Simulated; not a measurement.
Isolated molecules relaxed with PBE0-D4/def2-TZVP; ΔE leaves out vibrations. CCSD(T)/CBS adds triple-zeta CCSD(T) − MP2 to the extrapolated MP2 energy (def2 sets, frozen cores). Double bonds are as drawn, so ΔE can hold a change between cis and trans. DFT in def2-TZVPP. Each species was taken in one conformer, which may not be the lowest. Close contacts that the SMILES don't draw, and that count in the energies: F···B 1.81 Å in `B/C=C(/B)CF`.

Reaction (formal exchange of groups at a B–Si bond): `B[Si](O)(F)F` + `B/C=C/CF` → `B/C=C(/B)CF` + `O[SiH](F)F`

```tsv
level	ΔE (kcal/mol)
r2SCAN	-15.9
MP2/def2-TZVPP	-16.0
CCSD/def2-TZVPP	-12.8
HF/CBS(def2)	-7.8
```

What does CCSD(T)/CBS give? (Estimate.)

The calculation gave: -13.9 kcal/mol. The listed levels differ from it by -2.0, -2.1, 1.1, 6.1 kcal/mol.

Largest T1 diagnostic among the species: 0.013.

The D4 term adds −1.1 kcal/mol with B3LYP and −0.6 kcal/mol with PBE0; it sums over pairs of atoms, weighted by their polarisabilities, and B3LYP, whose exchange is more repulsive, gets the larger term. In def2-TZVPP, CCSD(T) changes the Hartree–Fock value by −6.6 kcal/mol (the triples alone add −1.4 kcal/mol) and MP2 changes it by −8.4 kcal/mol. From PBE to PBE0 (25 % exact exchange), in def2-TZVPP and without D4, ΔE moves by +0.8 kcal/mol.

B3LYP here is the variant with VWN-RPA as its local correlation; programs differ in this.

CCSD(T)/CBS has its own doubt, a few kJ/mol and more with outer-core shells, so smaller differences from it don't rank the levels.

Wall times of runs on species here (6 to 13 atoms): PBE0-D4/def2-TZVPP single point (4 runs), 2.1 to 3.7 s each on 2 to 4 threads; PBE0-D4/def2-TZVP relaxation (4 runs), 17 to 36 s each on 2 to 4 threads; PBE0-D4/def2-TZVP vibrational analysis (2 runs), 49 s to 1.7 min each on 2 threads; CCSD(T)/def2-TZVPP single point (4 runs), 24 s to 5.2 min each on 2 to 4 threads. They ran on Arm Neoverse V1 or Arm Neoverse V2 (where recorded). Some hosts were shared, and the program was a development build.
